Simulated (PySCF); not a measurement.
A PySCF script (with the pyscf-properties extension) for the NMR shieldings of SMILES C[O][GeH]([O]C)[GeH2][SiH3], C2H12Ge2O2Si, on a GFN2-xTB geometry:

```python
import basis_set_exchange as bse
import numpy as np
from pyscf import gto, dft
from pyscf.prop import nmr

atoms = """
C    -1.131966    2.439374   -0.086428
O    -1.415724    1.460886   -1.052848
Ge   -0.410859    0.008531   -1.327596
O    -0.669778   -1.080225    0.100805
C    -1.919972   -1.515065    0.570077
Ge    1.949301    0.106234   -0.871763
Si    2.370521   -1.155067    1.073741
H    -1.050908    2.007877    0.916203
H    -0.200229    2.968149   -0.313828
H    -1.954012    3.157719   -0.095570
H    -1.280359   -0.534538   -2.463784
H    -2.457302   -2.078650   -0.196966
H    -2.543346   -0.670195    0.874462
H    -1.746262   -2.161266    1.433410
H     2.325223    1.582948   -0.845406
H     2.669502   -0.305382   -2.145455
H     2.062419   -2.561423    0.825665
H     1.596683   -0.623149    2.193920
H     3.797265   -1.037506    1.403898
"""
names = dict.fromkeys(["C", "O", "Ge", "Si", "H"], "pcSseg-1")
basis = {el: gto.basis.parse(bse.get_basis(n, elements=[el], fmt="nwchem")) for el, n in names.items()}
mol = gto.M(atom=atoms, basis=basis, charge=0, verbose=0)
mf = dft.RKS(mol, xc="PBE0")
mf.grids.level = 2
mf.grids.alignment = dft.numint.BLKSIZE   # the property module wants whole blocks of grid points
mf.conv_tol = 1e-9
mf.kernel()

calc = nmr.RKS(mf)   # GIAO
C = mf.mo_coeff
Co = C[:, mf.mo_occ > 0]
resp = mf.gen_response(singlet=True, hermi=2)
def vind(x):   # induced exchange potential for any number of trial vectors
    d = np.einsum("pi,xij,qj->xpq", C, 2 * x.reshape(-1, C.shape[1], Co.shape[1]), Co, optimize=True)
    return np.einsum("xpq,pi,qj->xij", resp(d - d.transpose(0, 2, 1)), C, Co, optimize=True).ravel()
mo1, _ = nmr.rhf.solve_mo1(calc, with_cphf=vind)
sigma = calc.kernel(mo1)
for i, s in enumerate(sigma):   # ppm
    w = np.linalg.eigvalsh((s + s.T) / 2)
    print("%2d %-2s iso %8.1f  s11 %8.1f  s22 %8.1f  s33 %8.1f" % (i, mol.atom_pure_symbol(i), w.mean(), *w))
```

Q: What does it print?

A: 
```
 0 C  iso    131.5  s11    103.0  s22    107.8  s33    183.8
 1 O  iso    284.9  s11    193.0  s22    318.6  s33    343.2
 2 Ge iso   1257.4  s11   1178.5  s22   1265.5  s33   1328.1
 3 O  iso    276.6  s11    234.6  s22    285.5  s33    309.6
 4 C  iso    129.4  s11     97.5  s22    105.1  s33    185.7
 5 Ge iso   1710.2  s11   1619.7  s22   1700.7  s33   1810.3
 6 Si iso    454.0  s11    447.7  s22    451.2  s33    463.1
 7 H  iso     27.9  s11     23.4  s22     26.0  s33     34.3
 8 H  iso     27.9  s11     23.2  s22     26.4  s33     34.0
 9 H  iso     27.7  s11     23.1  s22     25.0  s33     34.9
10 H  iso     25.7  s11     18.6  s22     20.8  s33     37.7
11 H  iso     28.1  s11     23.8  s22     24.8  s33     35.6
12 H  iso     27.7  s11     22.4  s22     25.6  s33     35.1
13 H  iso     27.8  s11     22.8  s22     25.4  s33     35.1
14 H  iso     27.9  s11     20.7  s22     23.3  s33     39.7
15 H  iso     28.3  s11     21.4  s22     22.5  s33     41.0
16 H  iso     28.0  s11     24.0  s22     26.3  s33     33.6
17 H  iso     27.9  s11     23.7  s22     26.9  s33     33.0
18 H  iso     28.0  s11     23.7  s22     25.3  s33     34.9
```

These numbers come from an equivalent density-fitted implementation of the same equations, which agrees with the script to about 0.01 ppm for H and up to a few tenths of a ppm for heavy atoms, so last digits may differ.

Relativistic effects, spin–orbit coupling among them, are left out; they matter for Ge and for the light atoms bonded to it.

Size and cost of the density-fitted run: 234 basis functions, 110 s wall time on 1 thread of an Arm Neoverse N1, shared host; peak memory 1.1 GiB.
